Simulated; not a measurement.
InMe2(TeMe) (C₃H₉InTe). The state is a triplet with charge 0. Geometry PBE-D4/def2-SVP, that of the neutral singlet; atoms count from 1.

| atom | x (Å) | y (Å) | z (Å) |
| --- | --- | --- | --- |
| In1 | -0.4301 | -0.6677 | -0.2023 |
| C2 | -0.2560 | 1.0068 | -1.6001 |
| H3 | -1.2236 | 1.5459 | -1.6381 |
| H4 | -0.0258 | 0.6217 | -2.6127 |
| H5 | 0.5358 | 1.7116 | -1.2846 |
| C6 | -1.5671 | -2.5130 | -0.4754 |
| H7 | -1.5704 | -2.8103 | -1.5422 |
| H8 | -2.6134 | -2.3423 | -0.1512 |
| H9 | -1.1353 | -3.3282 | 0.1357 |
| Te10 | 0.9183 | -0.4474 | 2.1718 |
| C11 | 1.7351 | 1.5623 | 1.8355 |
| H12 | 1.8548 | 1.7460 | 0.7532 |
| H13 | 2.7221 | 1.6032 | 2.3309 |
| H14 | 1.0557 | 2.3114 | 2.2794 |

In the def2 sets In, Te take a core potential; there is no spin–orbit coupling. At PBE0-D4/def2-TZVP a singlet of charge 0 lies 3.53 eV below the triplet at the same geometry.

**Question.** Estimate the Mulliken populations from the PBE0/def2-TZVP orbitals of the program.

**Answer.** 
| atom | charge (e) | spin (α − β) |
| --- | --- | --- |
| In1 | 0.33 | 0.71 |
| C2 | -0.64 | -0.02 |
| H3 | 0.16 | -0.01 |
| H4 | 0.14 | 0.01 |
| H5 | 0.12 | 0.00 |
| C6 | -0.64 | -0.04 |
| H7 | 0.15 | 0.00 |
| H8 | 0.15 | 0.00 |
| H9 | 0.15 | 0.00 |
| Te10 | 0.09 | 1.25 |
| C11 | -0.44 | 0.04 |
| H12 | 0.15 | 0.00 |
| H13 | 0.14 | 0.02 |
| H14 | 0.14 | 0.04 |
Mulliken values depend strongly on the basis.

**Question.** Where does the spin sit?

**Answer.** Summed by element: In 0.71, C -0.02, H 0.06, Te 1.25, of 2 unpaired in all. Largest on single atoms: Te10 1.25, In1 0.71, C11 0.04.

**Question.** And the Mayer bond orders between heavy atoms (over 0.3)?

**Answer.** In1–C2 0.88 (2.19 Å); In1–C6 0.89 (2.18 Å); In1–Te10 0.96 (2.74 Å); Te10–C11 0.74 (2.20 Å).
